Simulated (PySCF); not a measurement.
A species of formula C2H9FGeSi has this rotational fingerprint, computed with PBE0-D3(BJ)/def2-SVP geometry optimisation, gas phase in PySCF 2.14.0:

```
Rotational constants : A = 2991, B = 1647, C = 1373 MHz
Dipole components    : |μa| = 0.55 D, |μb| = 0.96 D, |μc| = 1.16 D
Inertial defect      : -107.77 u·Å²
κ                    : -0.66
```

Question: Which candidate fits, each taken in the one conformer that was computed?
A. `[CH3:1][C@H:2]([F:3])[GeH2:4][SiH3:5]` with C1–C2–Ge4–Si5 71°
B. `[CH3:1][SiH2:2][GeH2:3][CH2:4][F:5]` with C1–Si2–Ge3–C4 40°, Si2–Ge3–C4–F5 38°

Answer: A. It is C[C@H](F)[GeH2][SiH3], an asymmetric top, point group C1. The candidates at the same level (rigid rotor, commonest isotopes):

| SMILES | A (MHz) | B (MHz) | C (MHz) | μa (D) | μb (D) | μc (D) | Δ (u·Å²) | point group | rotor |
| --- | --- | --- | --- | --- | --- | --- | --- | --- | --- |
| C[C@H](F)[GeH2][SiH3] | 2991 | 1647 | 1373 | 0.55 | 0.96 | 1.16 | -107.77 | C1 | asymmetric top |
| C[SiH2][GeH2][CH2]F | 2684 | 1817 | 1246 | 0.23 | 0.16 | 1.36 | -60.90 | C1 | asymmetric top |

`C[SiH2][GeH2][CH2]F` has B 10 % too high. No structure here is proved a minimum.

Of two timed runs behind this (PBE0-D3(BJ)/def2-SVP geometry optimisation; inputs of 14 atoms), the shorter took 1.9 min of wall time and the longer 2.2 min, on one thread of Arm Neoverse V2. The hosts were shared with other jobs, which can slow a run.
